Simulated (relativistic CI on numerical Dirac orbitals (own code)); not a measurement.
**Electric-dipole transitions in Cn⁷⁴⁺**

Calculated at this level of theory: Dirac-Coulomb-Breit CI, separate exchange-only KLI orbitals for each configuration, model QED (radiative potential, 1s self-energy scaled to tabulated hydrogen-like ionisation energies up to Z = 110 and extrapolated), unscaled Slater integrals (own radial code, finite nucleus).

Configuration list (outside the closed core [Ar] 3d10): 4s2.4p6.4d2, 4s2.4p6.4d.4f, 4s2.4p5.4d3, 4s2.4p5.4d2.4f, 4s.4p6.4d3, 4s.4p6.4d2.4f, 4s2.4p6.4f.5s, 4s2.4p6.4d.5s, 4s2.4p6.4d.5p, 4s2.4p5.4d2.5s, 4s2.4p6.4d.5d, 4s2.4p6.4d.5f, 4s2.4p6.5s.5p, 4s2.4p6.4d.5g, 4s2.4p6.4d.6s, 4s.4p6.4d2.5s, 4s2.4p6.4f2, 4s2.4p5.4f3, 4s.4p6.4f3, 4p6.4d4, 4p5.4d5, 4p5.4d4.4f, 4s2.4p6.4f.5p, 4s2.4p5.4f2.5p, 4s.4p6.4f2.5p, 4s2.4p6.5s2, 4s2.4p5.4f.5s2, 4s.4p6.4f.5s2, 4s2.4p6.5p2, 4s2.4p5.4f.5p2, 4s.4p6.4f.5p2, 4s.4p6.4d.5s2, 4s.4p5.4d.4f.5s2, 4p6.4d.4f.5s2. Double excitations out of closed p, d and f shells are left out; levels of such configurations are missing from the list, as are those of other unlisted configurations, and high levels can miss mixing partners. These lack a partner that the ground configuration has and come out too high: 4s2.4p5.4d2.5s, 4s.4p6.4d2.5s.

```
λ vac (nm)                     Lower                      Upper   A (s⁻¹)  E lower (eV)  E upper (eV)
    2.1918      4s2.4p6.4d2 3F_2 [1]   4s2.4p6.4d.4f 3G°_3 [38]  1.10e+13          0.00        565.67
    2.2221      4s2.4p6.4d2 3F_3 [3]   4s2.4p6.4d.4f 3F°_3 [80]  5.32e+12        159.31        717.26
    2.2261      4s2.4p6.4d2 3F_3 [3]   4s2.4p6.4d.4f 3G°_4 [79]  4.57e+12        159.31        716.27
    2.2284      4s2.4p6.4d2 3P_0 [2]   4s2.4p6.4d.4f 3D°_1 [39]  8.22e+12         17.00        573.39
    2.2334      4s2.4p6.4d2 3P_2 [4]   4s2.4p6.4d.4f 3D°_2 [81]  6.37e+12        166.45        721.59
    2.2345      4s2.4p6.4d2 3P_1 [6]   4s2.4p6.4d.4f 3P°_1 [82]  6.72e+12        169.54        724.40
    2.2434  4s2.4p6.4d.4f 3G°_4 [40]  4s2.4p5.4d2.4f 3G_4 [316]  4.72e+12        574.64       1127.30
    2.2459      4s2.4p6.4d2 3P_1 [6]   4s2.4p6.4d.4f 3D°_2 [81]  2.44e+12        169.54        721.59
    2.2510      4s2.4p6.4d2 3P_2 [4]   4s2.4p6.4d.4f 3F°_3 [80]  4.12e+12        166.45        717.26
    2.2553  4s2.4p6.4d.4f 3G°_4 [40]     4s2.4p6.4f2 3H_5 [315]  4.55e+12        574.64       1124.38
    2.2674      4s2.4p6.4d2 1G_4 [5]   4s2.4p6.4d.4f 3G°_4 [79]  4.84e+12        169.47        716.27
    2.2733  4s2.4p6.4d.4f 3H°_5 [42]     4s2.4p6.4f2 1I_6 [317]  6.16e+12        583.24       1128.62
    2.2769      4s2.4p6.4d2 1G_4 [5]   4s2.4p6.4d.4f 1H°_5 [78]  6.19e+12        169.47        713.99
    2.2770      4s2.4p6.4d2 3F_2 [1]   4s2.4p6.4d.4f 3F°_2 [37]  6.96e+12          0.00        544.50
    2.2912  4s2.4p6.4d.4f 3H°_5 [42]     4s2.4p6.4f2 3H_5 [315]  3.81e+12        583.24       1124.38
    2.2988     4s2.4p5.4d3 3P°_1 [8]  4s2.4p5.4d2.4f 3D_2 [120]  3.98e+12        317.76        857.10
    2.3015    4s2.4p5.4d3 3H°_6 [21]  4s2.4p5.4d2.4f 3I_7 [195]  4.86e+12        474.74       1013.44
    2.3016    4s2.4p5.4d3 3F°_3 [10]  4s2.4p5.4d2.4f 3F_3 [122]  3.42e+12        320.31        858.99
    2.3031    4s2.4p5.4d3 1H°_5 [28]  4s2.4p5.4d2.4f 3H_6 [208]  2.92e+12        488.36       1026.70
    2.3036    4s2.4p5.4d3 3F°_3 [10]  4s2.4p5.4d2.4f 3G_4 [121]  4.64e+12        320.31        858.54
    2.3063     4s2.4p5.4d3 3D°_2 [7]  4s2.4p5.4d2.4f 3F_3 [115]  3.70e+12        311.76        849.34
    2.3146    4s2.4p5.4d3 3G°_5 [19]  4s2.4p5.4d2.4f 3I_6 [193]  3.67e+12        474.38       1010.05
    2.3289    4s2.4p5.4d3 3H°_6 [57]  4s2.4p5.4d2.4f 3I_7 [347]  3.80e+12        646.39       1178.77
    2.3303    4s2.4p5.4d3 3F°_4 [30]  4s2.4p5.4d2.4f 3G_5 [210]  3.31e+12        495.68       1027.73
    2.3389    4s2.4p5.4d3 3I°_7 [49]  4s2.4p5.4d2.4f 3K_8 [336]  3.89e+12        636.40       1166.49
    2.3466  4s2.4p6.4d.4f 3G°_3 [38]     4s2.4p6.4f2 3H_4 [308]  4.63e+12        565.67       1094.03
    2.3586  4s2.4p6.4d.4f 3G°_3 [38]  4s2.4p5.4d2.4f 3G_4 [305]  5.07e+12        565.67       1091.35
    2.3634     4s2.4p6.4d2 3F_4 [11]    4s2.4p5.4d3 3D°_3 [113]  5.74e+12        324.32        848.92
    2.3708  4s2.4p6.4d.4f 3H°_5 [42]  4s2.4p5.4d2.4f 3G_4 [313]  5.38e+12        583.24       1106.19
    2.3737      4s2.4p6.4d2 1G_4 [5]     4s2.4p5.4d3 1F°_3 [77]  5.86e+12        169.47        691.78
    2.3749      4s2.4p6.4d2 3F_3 [3]     4s2.4p5.4d3 3D°_2 [75]  5.03e+12        159.31        681.37
    2.3858      4s2.4p6.4d2 3P_2 [4]     4s2.4p5.4d3 3S°_1 [76]  4.60e+12        166.45        686.13
    2.4006      4s2.4p6.4d2 3F_3 [3]     4s2.4p5.4d3 3F°_4 [74]  1.10e+12        159.31        675.77
    2.4010     4s2.4p6.4d2 3F_4 [11]    4s2.4p5.4d3 3F°_4 [109]  6.54e+12        324.32        840.71
    2.4024      4s2.4p6.4d2 3F_2 [1]     4s2.4p5.4d3 3D°_1 [35]  4.65e+12          0.00        516.08
    2.4067  4s2.4p6.4d.4f 3H°_4 [36]  4s2.4p5.4d2.4f 3I_5 [215]  6.10e+12        517.24       1032.40
    2.4488      4s2.4p6.4d2 1G_4 [5]     4s2.4p5.4d3 3F°_4 [74]  2.83e+12        169.47        675.77
    2.4534      4s2.4p6.4d2 3F_3 [3]     4s2.4p5.4d3 3F°_3 [67]  2.17e+12        159.31        664.66
    2.4583     4s2.4p6.4d2 1D_2 [12]    4s2.4p5.4d3 3D°_3 [107]  2.14e+12        330.52        834.87
    2.4693      4s2.4p6.4d2 3P_1 [6]     4s2.4p5.4d3 1D°_2 [72]  2.39e+12        169.54        671.63
    2.4710     4s2.4p6.4d2 1D_2 [12]    4s2.4p5.4d3 3P°_2 [106]  4.32e+12        330.52        832.27
    2.5269  4s2.4p6.4d.4f 1H°_5 [78]  4s2.4p5.4d2.4f 3H_6 [367]  5.65e+12        713.99       1204.65
    2.5438      4s2.4p6.4d2 3F_3 [3]     4s2.4p5.4d3 3G°_4 [59]  8.08e+11        159.31        646.70
    2.5648     4s2.4p6.4d2 3F_4 [11]     4s2.4p5.4d3 3G°_5 [93]  2.34e+12        324.32        807.73
    2.9033     4s2.4p6.4d2 3F_4 [11]   4s2.4p6.4d.4f 3G°_5 [87]  1.19e+12        324.32        751.37
```

Terms are leading LS components. Brackets give the number of a level in order of energy, since labels repeat. The list gives strong lines, with weight on those to low levels, without lines whose two gauges differ by over a factor of 2.5, among the lowest 400 of 4684 levels, so that lines to higher ones, which can be the strongest, are missing. Levels whose partners in the same complex of configurations lie outside the list can be far off, and so can their lines. Rates are taken at the computed energies, electric ones in the length gauge.

At this charge energies of transitions that change n are usually good to better than 1 %, and those within a shell (Δn = 0) to a few per cent.

LS names give the leading component of a level, which can be under half, so a name can repeat, a term be missing and a line seem to break the LS rules.

Run time: the run behind this took 7.3 s of wall time on one thread of Arm Neoverse V1. The host was shared with other jobs, which can slow a run.
